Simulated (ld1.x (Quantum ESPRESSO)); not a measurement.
# Configuration tests for Sc (ultrasoft)

- Element: scandium
- Generator: ld1.x (Quantum ESPRESSO) 7.5
- Type: ultrasoft
- Functional: Wu–Cohen
- Relativity: non-relativistic
- Frozen core: [Ne]
- Valence charge: 11
- Reference configuration: 3s2 3p6 3d1 4s1.5 4p0.5
- Partial waves: 3s (bound): rcut 1.55, rcutus 1.70 bohr; 4s (bound): rcut 1.55, rcutus 1.70 bohr; 3p (bound): rcut 1.60, rcutus 2.00 bohr; 4p (bound): rcut 1.60, rcutus 2.00 bohr; 3d (bound): rcut 1.70, rcutus 1.85 bohr; 3d channel at 1.6 Ry: rcut 1.70, rcutus 1.85 bohr
- Local potential: all-electron potential smoothed inside 1.40 bohr (lloc = -2)
- Core correction: a·sin(br)/r model core inside 1.00 bohr
- Augmentation charge: built from norm-conserving waves at rcut, not smoothed further

Energies are relative to the spin-unpolarised reference configuration 3s2 3p6 3d1 4s1.5 4p0.5; without spin polarisation the order of configurations can differ from experiment. Not all tests gave a result: test run stopped at test 4 of 7 (negative rho).

```tsv
valence configuration	charge	ΔE all-electron (eV)	error AE − PS (meV)
3s2 3p6 3d1 4s2 4p0	0	-1.365	-365
3s2 3p6 3d1 4s1 4p0	+1	5.493	+519
3s2 3p6 3d1 4s0 4p0	+2	18.004	+2316
```

Levels in the configuration 3s2 3p6 3d1 4s1 4p0:

```csv
level,all-electron (eV),pseudo (eV)
3s,-61.292,-62.520
3p,-40.558,-41.722
3d,-10.120,-11.038
4s,-9.635,-8.386
```

These tests converged, but a pseudo level misses the all-electron one widely, so the file describes the atom poorly there or has found another state: 3s2 3p6 3d1 4s2 4p0: 3d by 1.5 eV; 3s2 3p6 3d1 4s0 4p0: empty 4s by 2.7 eV.

A Bessel basis up to 400 Ry misses an occupied level by 1.46 Ry, so cutoffs and ghosts were not judged. The potential misses its own reference levels by up to 1.8 eV, so it is not fit for use.

Run time: the run behind this took 1.8 s on one thread (processor not recorded).
